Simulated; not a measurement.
A set of 12 reactions (group exchange), with CCSD(T)/CBS values in kJ/mol:

| reaction | ΔE |
| --- | --- |
| `[F][AlH][SiH2]Cl` + `C[SiH3]` → `C[SiH2][AlH][F]` + `[SiH3]Cl` | 1.6 |
| `[CH3][AlH][O]BN` + `B[SiH2]Cl` → `B[SiH](Cl)BN` + `[CH3][AlH][OH]` | 115.4 |
| `CO[SiH2][SiH2]N` + `CCN` → `CC(N)[SiH2]N` + `CO[SiH3]` | -2.2 |
| `[SiH3]C[SiH2][TeH]` + `OC(O)F` → `OC(O)(F)[SiH3]` + `C[SiH2][TeH]` | 38.2 |
| `NB(O)[TeH]` + `CC` → `CCB(N)O` + H₂Te | 45.2 |
| `C[Se][GaH2]` + `N=CCS` → `C[Se]C=N` + `S[CH2][GaH2]` | 113.0 |
| `C#C[SeH]` + `CC=N` → `CC(=N)[SeH]` + `C#C` | -24.7 |
| `CC[Se]BF` + `OBO` → `CC[Se]B(O)O` + `BF` | 26.9 |
| `C[O][Sc]([Cl])[O][SiH3]` + `CB(C)C` → `CB(C)C[SiH3]` + `C[O][Sc]([OH])[Cl]` | 98.9 |
| `OCC[SiH2]O` + `COC(O)C=O` → `O=CC(O)[SiH2]O` + `COCCO` | 32.1 |
| `N#C[SiH](C#N)C#N` + SiH₄ → `N#C[SiH3]` + `N#C[SiH2]C#N` | -24.3 |
| `C#CBCO` + `C=NO` → `C#CBN=C` + `OCO` | -224.9 |

Gas-phase electronic energies from the program, PBE0-D4/def2-TZVP geometries. CCSD(T)/CBS is the MP2 limit (def2-TZVPP, def2-QZVPP) plus CCSD(T) − MP2 in def2-TZVPP, frozen cores. This one scheme is used for every species. Functionals use def2-TZVPP. def2 core potentials past Kr. For Ga, Sc, Se, Te outer-core shells are correlated without core-valence functions, which leaves a few kJ/mol of doubt a bond. Scalar relativity is left out up to krypton. Each species was taken in one conformer, which may not be the lowest. Close contacts that the SMILES don't draw, and that count in the energies: Ga···S 2.62 Å in `S[CH2][GaH2]`.

Question: Give the mean, mean absolute and largest difference (level minus CCSD(T)/CBS, kJ/mol) for: PBE-D4, r2SCAN-D4, PBE0-D4, ωB97X-V, ωB97M-V, B2PLYP, PBE, r2SCAN, PBE0, HF/def2-TZVPP, MP2/def2-TZVPP, CCSD(T)/def2-TZVPP, SCS-MP2/def2-QZVPP, MP2/CBS(def2). (Best estimate.)

Answer: the program gave:
| level | mean | mean absolute | largest |
| --- | --- | --- | --- |
| PBE-D4 | -2.1 | 8.3 | -16.8 |
| r2SCAN-D4 | -1.1 | 3.9 | -8.4 |
| PBE0-D4 | -0.2 | 4.1 | 12.0 |
| ωB97X-V | 0.6 | 3.2 | 8.3 |
| ωB97M-V | -0.6 | 2.7 | -6.4 |
| B2PLYP | 0.8 | 3.4 | 8.4 |
| PBE | -1.4 | 8.3 | 16.8 |
| r2SCAN | -1.0 | 3.8 | -8.6 |
| PBE0 | 0.3 | 4.4 | 12.9 |
| HF/def2-TZVPP | 7.0 | 12.6 | 37.7 |
| MP2/def2-TZVPP | -0.7 | 3.8 | -10.0 |
| CCSD(T)/def2-TZVPP | 0.2 | 1.5 | -4.7 |
| SCS-MP2/def2-QZVPP | 0.8 | 3.4 | 8.8 |
| MP2/CBS(def2) | -0.8 | 3.6 | -9.4 |

The largest T1 diagnostic in the set is 0.016, for `C#CBN=C` (customary mark 0.02).

CCSD(T)/CBS is a level of theory with its own doubt, and the functionals carry their triple-zeta basis error, so these figures describe this set and don't rank the functionals.

Wall-clock times of runs on species here (3 to 16 atoms): PBE-D4/def2-TZVPP single point (48 runs), 0.3 to 19 s each on 2 to 4 threads, plus one NVIDIA H100 GPU for 2 of the runs; wB97X-V/def2-TZVPP single point (48 runs), 0.75 to 14 s each on 2 to 4 threads, plus one NVIDIA H100 GPU for 2 of the runs; CCSD(T)/def2-QZVPP single point (10 runs), 3 s to 4.8 min each on 2 to 4 threads, plus one NVIDIA H100 GPU for 2 of the runs; PBE0-D4/def2-TZVP vibrational analysis (35 runs), 1.5 s to 5.3 min each on 2 to 4 threads, plus one NVIDIA H100 GPU for one of the runs. They ran on various AMD EPYC, Arm Neoverse and Intel Xeon processors (where recorded). Some hosts and some GPUs were shared with other jobs. The program was a development build.
